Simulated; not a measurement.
All-electron atom: the chromium ion Cr5+ in [Ar] 3d1. All-electron calculation, Dirac Kohn-Sham, BP86, spin-unpolarised, spherical densities, point nucleus; open shells are shared between the two j in proportion to 2j + 1. Program: a radial shooting solver on a logarithmic mesh with Libxc functionals.

Unscreened Slater integrals over Kohn-Sham orbitals (hartree). Large and small components are both included. Empty in this configuration: 4s1/2.

| integral | value |
|---|---|
| F0(3d5/2,3d5/2) | 0.95664 |
| F2(3d5/2,3d5/2) | 0.46597 |
| F4(3d5/2,3d5/2) | 0.29494 |
| F0(3d5/2,3d3/2) | 0.95761 |
| F2(3d5/2,3d3/2) | 0.46634 |
| G2(3d5/2,3d3/2) | 0.46600 |
| G4(3d5/2,3d3/2) | 0.29495 |
| F0(3d5/2,3p3/2) | 0.97675 |
| F2(3d5/2,3p3/2) | 0.47791 |
| G1(3d5/2,3p3/2) | 0.58420 |
| G3(3d5/2,3p3/2) | 0.36263 |
| F0(3d5/2,3p1/2) | 0.98041 |
| G3(3d5/2,3p1/2) | 0.36423 |
| F0(3d5/2,4s1/2) | 0.53894 |
| G2(3d5/2,4s1/2) | 0.062412 |
| F0(3d3/2,3d3/2) | 0.95859 |
| F2(3d3/2,3d3/2) | 0.46671 |
| F0(3d3/2,3p3/2) | 0.97775 |
| F2(3d3/2,3p3/2) | 0.47821 |
| G1(3d3/2,3p3/2) | 0.58425 |
| G3(3d3/2,3p3/2) | 0.36267 |
| F0(3d3/2,3p1/2) | 0.98142 |
| G1(3d3/2,3p1/2) | 0.58790 |
| F0(3d3/2,4s1/2) | 0.53912 |
| G2(3d3/2,4s1/2) | 0.062224 |
| F0(3p3/2,3p3/2) | 1.0056 |
| F2(3p3/2,3p3/2) | 0.50882 |
| F0(3p3/2,3p1/2) | 1.0094 |
| G2(3p3/2,3p1/2) | 0.51033 |
| F0(3p3/2,4s1/2) | 0.54390 |
| G1(3p3/2,4s1/2) | 0.049333 |
| F0(3p1/2,3p1/2) | 1.0133 |
| F0(3p1/2,4s1/2) | 0.54452 |
| G1(3p1/2,4s1/2) | 0.049147 |
| F0(4s1/2,4s1/2) | 0.43423 |

Cost: the run behind this took 0.09 s of wall time on one thread (processor not recorded).
